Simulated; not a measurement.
Values are calculated unless marked as measured or tabulated.
Ac LXVI, 24 electrons, occupied as [Ar] 3d6. Code: a radial shooting solver on a logarithmic mesh with Libxc functionals. Model: Dirac Kohn-Sham, LB94 model potential, spin-unpolarised, spherical densities, finite nucleus; open shells fill j = l - 1/2 first; Fermi nuclear charge, rms radius 5.6697 fm.

Normalised radial functions P(r) = r R(r) (large component), r in bohr:

r,3p3/2
0.001142,0.0142
0.001277,0.0174
0.00144,0.0217
0.001624,0.0270
0.001816,0.0331
0.002048,0.0410
0.002309,0.0509
0.002582,0.0621
0.002911,0.0768
0.003283,0.0947
0.003672,0.1150
0.00414,0.1413
0.00463,0.1708
0.005221,0.2086
0.005886,0.2538
0.006584,0.3038
0.007423,0.3667
0.00837,0.4404
0.009362,0.5198
0.01056,0.6168
0.0119,0.7264
0.01331,0.8398
0.01501,0.9716
0.01679,1.1020
0.01893,1.2454
0.02134,1.3862
0.02387,1.5074
0.02691,1.6156
0.03035,1.6875
0.03394,1.7076
0.03827,1.6623
0.0428,1.5430
0.04826,1.3190
0.05441,0.9870
0.06086,0.5799
0.06862,0.0514
0.07737,-0.5459
0.08654,-1.1282
0.09758,-1.7270
0.11,-2.2400
0.1231,-2.5895
0.1387,-2.7826
0.1552,-2.7746
0.175,-2.5728
0.1973,-2.2105
0.2207,-1.7848
0.2488,-1.3060
0.2805,-0.8700
0.3138,-0.5424
0.3538,-0.2928
0.3989,-0.1391
0.4461,-0.0611
0.503,-0.0217
0.5626,-0.0071
0.6344,-0.0017
0.7153,-0.0003
0.8,-0.0001
0.902,0.0000

3p3/2: eigenvalue -8005.6 eV, 1 radial node at r = 0.0694 bohr, <r> = 0.155 bohr, 90 % of the charge inside 0.231 bohr.

Timing: the calculation behind this took 0.08 s of wall time on one thread (processor not recorded).
